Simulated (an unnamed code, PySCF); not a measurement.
C2H5AlBrClO (SMILES CC[O][Al]([Cl])[Br]), singlet, at a GFN2-xTB geometry (such geometries of metal compounds can be far from the true shape). Base run: PySCF with CASSCF(2,2)/STO-3G.

The PySCF input:
```python
from pyscf import gto, scf, mcscf
import numpy

mol = gto.Mole()
mol.atom = '''
    Al   -0.13379027   -0.36557305    0.32108786
    Cl   -0.04748807   -2.06950185    1.40663086
    Br    1.34463773    1.29912654    0.63002642
    O    -1.27579222   -0.08551371   -0.81906273
    C    -2.17758999    0.13683189   -1.86913300
    C    -1.79729796   -0.68192487   -3.09308895
    H    -3.18069969   -0.14014215   -1.52601563
    H    -2.17140780    1.20511779   -2.11322931
    H    -1.79977346   -1.74172276   -2.84748394
    H    -2.50752102   -0.49944090   -3.89480756
    H    -0.80068247   -0.40459254   -3.43042185
'''
mol.basis = 'sto-3g'
mol.verbose = 3
mol.build()

mf = scf.RHF(mol)
mf.kernel()
mc = mcscf.CASSCF(mf, 2, 2)
mc.fix_spin_(ss=0.0)
mc.kernel()
occ = numpy.linalg.eigvalsh(mc.fcisolver.make_rdm1(mc.ci, mc.ncas, mc.nelecas))[::-1]
ss = mc.fcisolver.spin_square(mc.ci, mc.ncas, mc.nelecas)[0]
print('natural occupations', occ.round(4), ' <S^2>', round(ss, 4))
```

Programs used: unnamed code, PySCF; a row that names a program was run with it.

The base run was repeated with changes; each row names its change, and settings that it needs were set with it.

```
change                                                ΔE vs base (kcal/mol)  natural occupations  <S^2> of the state        outcome
----------------------------------------------------  ---------------------  -------------------  ------------------  -------------
base                                                                  0.000            1.99 0.01                0.00      converged
orbitals = fixed (CASCI)                                                [?]            2.00 0.00                0.00      converged
solver = newton                                                       0.000            1.99 0.01                0.00      converged
state_average = 2 states                                              10.41                    -                   -      converged
active space = 10 electrons, 8 orbitals                                 [?]                  [?]                0.00      converged
code = unnamed                                                           [?]                    -                   -      converged
correction = SC-NEVPT2                                               -106.0            1.99 0.01                0.00      converged
active space = 4 electrons, 6 orbitals                                    -                    -                   -  not converged
fix_spin_ = off                                                       0.000            1.99 0.01                0.00      converged
orbitals = fixed (CASCI); correction = SC-NEVPT2                     -104.7            2.00 0.00                0.00      converged
code = unnamed; correction = SC-NEVPT2, all electrons                 -106.0                    -                   -      converged
```

Q: Fill in the missing entries.

A: 
- orbitals = fixed (CASCI), ΔE vs base (kcal/mol): 4.66
- active space = 10 electrons, 8 orbitals, ΔE vs base (kcal/mol): -24.54
- active space = 10 electrons, 8 orbitals, natural occupations: 2.00 2.00 1.99 1.98 1.97 0.02 0.02 0.01
- code = unnamed, ΔE vs base (kcal/mol): -5.36

Active orbitals are taken around the Fermi level unless the row says otherwise; CASSCF can end in different local minima, and two programs can end on different orbitals. State-averaged rows give the lowest state.
